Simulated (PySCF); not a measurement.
C₂H₈InNSe₂ (SMILES C[N](C)[In]([SeH])[SeH]), singlet, at a GFN2-xTB geometry (such geometries of metal compounds can be far from the true shape) (core potentials on In).

PySCF was given this input:
```python
from pyscf import gto, scf, dft

mol = gto.M(
    atom='''
In    0.145053   -0.082739    0.012467
N     0.869475   -2.126433    0.188784
C     2.226808   -2.266052    0.665333
C     0.670708   -2.844770   -1.045962
H     2.392505   -3.308084    0.961226
H     2.982591   -2.009326   -0.092376
H     2.368148   -1.629986    1.544262
H     1.351771   -2.526173   -1.851068
H     0.839193   -3.912836   -0.872040
H    -0.361724   -2.705600   -1.379611
Se   -0.707031    0.820095    2.255300
H    -0.381258   -0.451825    2.837070
Se   -0.431169    1.063076   -2.234666
H    -1.071442    2.120165   -1.497598
''',
    basis='def2-sv(p)',
    ecp={'In': 'def2-sv(p)'},
    charge=0,
    spin=0,
    verbose=4,
    max_memory=1800,
)

mf = dft.RKS(mol)
mf.xc = 'pbe0'
mf = mf.density_fit(auxbasis='def2-universal-jkfit')
mf.kernel()
```

### Question
What does this run give for the dipole moment, Mulliken (on the basis functions themselves) charges in atom order, number of basis functions, HOMO energy?

### Answer

The dipole moment is 1.27 D. The Mulliken (on the basis functions themselves) charges in atom order is In1 0.54, N2 -0.52, C3 -0.21, C4 -0.21, H5 0.12, H6 0.11, H7 0.14, H8 0.11, H9 0.12, H10 0.14, Se11 -0.33, H12 0.17, Se13 -0.33, H14 0.16 and the number of basis functions comes out as 148. The HOMO energy comes out as -6.13 eV.
